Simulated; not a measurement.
Fm0.5+, 99.5 electrons, occupied as [Rn] 5f9.5 6d2 7s2 (fractional occupations, a model configuration).

All-electron calculation, scalar-relativistic Kohn-Sham, r2SCAN, spin-unpolarised, spherical densities, finite nucleus; meta-GGA in the generalised Kohn-Sham scheme; Fermi nuclear charge, rms radius 5.89 fm (estimated from 0.836 A^(1/3) + 0.57 fm). Program: a radial shooting solver on a logarithmic mesh with Libxc functionals.

Energy parts (eV):
total: -944124.48
kinetic: 1153662.05
electron-nucleus: -2428417.02
Hartree: 345582.36
exchange-correlation: -14951.87

Orbitals (lengths in bohr, moments of r in powers of bohr; r(90%) holds 90 % of the orbital's charge):
| orbital | occ. | eigenvalue (eV) | <r^4> | <1/r> | r(90%) |
|---|---|---|---|---|---|
| 1s | 2 | -142729.3 | 1.240e-07 | 143.7 | 0.0225 |
| 2s | 2 | -27635.03 | 0.00001624 | 33.97 | 0.0790 |
| 2p | 6 | -22214.42 | 0.00001626 | 26.92 | 0.0789 |
| 3s | 2 | -7189.269 | 0.0005701 | 12.41 | 0.191 |
| 3p | 6 | -5708.721 | 0.0007310 | 10.46 | 0.204 |
| 3d | 10 | -4582.820 | 0.0005733 | 9.591 | 0.193 |
| 4s | 2 | -1939.710 | 0.01103 | 5.436 | 0.399 |
| 4p | 6 | -1456.493 | 0.01603 | 4.674 | 0.439 |
| 4d | 10 | -1025.273 | 0.01974 | 4.212 | 0.464 |
| 4f | 14 | -589.9448 | 0.02010 | 3.868 | 0.467 |
| 5s | 2 | -460.5712 | 0.1811 | 2.504 | 0.800 |
| 5p | 6 | -306.1979 | 0.3045 | 2.134 | 0.912 |
| 5d | 10 | -157.6108 | 0.5739 | 1.802 | 1.07 |
| 5f | 9.5 | -20.7609 | 3.147 | 1.289 | 1.60 |
| 6s | 2 | -75.1275 | 4.060 | 1.086 | 1.74 |
| 6p | 6 | -37.2291 | 10.41 | 0.8489 | 2.20 |
| 6d | 2 | -6.4280 | 106.7 | 0.5108 | 3.95 |
| 7s | 2 | -8.8072 | 221.1 | 0.3814 | 4.76 |

The highest occupied level is 6d at -6.428 eV. Summed over all electrons, <r^2> = 84.03 bohr^2, which gives a Langevin (diamagnetic) susceptibility term of -66.6 x 10^-6 cm^3/mol. The electron density at the nucleus is 1.368e+07 e/bohr^3 (large components only). The density falls to 0.001 e/bohr^3 at r = 4.86 bohr.

The run behind this needed 0.13 s of wall time on one thread (processor not recorded).
